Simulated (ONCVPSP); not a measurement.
Pu (Z = 94): excitation energies, all-electron against ONCV

```json
{
  "Element": "Pu (Z = 94)",
  "Generator": "ONCVPSP 4.0.1",
  "Type": "optimised norm-conserving Vanderbilt (ONCV)",
  "Functional": "LDA (Perdew-Zunger)",
  "Relativity": "non-relativistic",
  "Frozen core": "[Xe] 4f14 5d10",
  "Valence charge": "16",
  "Reference configuration": "5f6 6s2 6p6 7s1 (charge +1)",
  "Partial waves": "6s+7s: rc 2.95 bohr, ncon 4, nbas 7, qcut 5.3 1/bohr, 2 projectors; 6p: rc 2.25 bohr, ncon 4, nbas 7, qcut 4.8 1/bohr, 3 projectors, debl 2.6 Ha; d scattering state at 0.33 Ha: rc 2.55 bohr, ncon 3, nbas 8, qcut 4.4 1/bohr, 3 projectors, debl 2.7 Ha; 5f: rc 1.40 bohr, ncon 3, nbas 7, qcut 10 1/bohr, 3 projectors, debl 0.7 Ha",
  "Local potential": "polynomial inside 1.40 bohr (lpopt 3, dvloc0 -1 Ha)",
  "Core correction": "Teter function fitted to the true core (icmod 2), fcfact 0.6"
}
```

In the d channel the program set the typed energies aside and used 0.050, 2.750, 5.450 Ha.

Energies are relative to the spin-unpolarised reference configuration 5f6 6s2 6p6 7s1; without spin polarisation the order of configurations can differ from experiment.

```json
{"valence configuration": "5f6 6s2 6p6 7s0", "charge": "+2", "ΔE all-electron (eV)": "10.097", "error AE − PS (meV)": "0.0"}
{"valence configuration": "5f5 6s2 6p6 7s0", "charge": "+3", "ΔE all-electron (eV)": "37.826", "error AE − PS (meV)": "-47"}
```

Task: What are ΔE and the potential's error for 5f6 6s2 6p6 7s2?

Result: ΔE = -5.514 eV all-electron; the error (AE − PS) is 0.0 meV.

Task: What are ΔE and the potential's error for 5f7 6s2 6p6 7s0?

Result: ΔE = -4.025 eV all-electron; the error (AE − PS) is -3.8 meV.

Note: ghosts flagged at negative energy: s at -59.5 eV; GHOST(+) flagged for p at 217.2 eV, d at 240.3 eV. A true bound ghost makes a file unfit for plane-wave use.

Time and hardware: the ONCVPSP run behind this took 6.7 s (wall time) on one thread (processor not recorded).
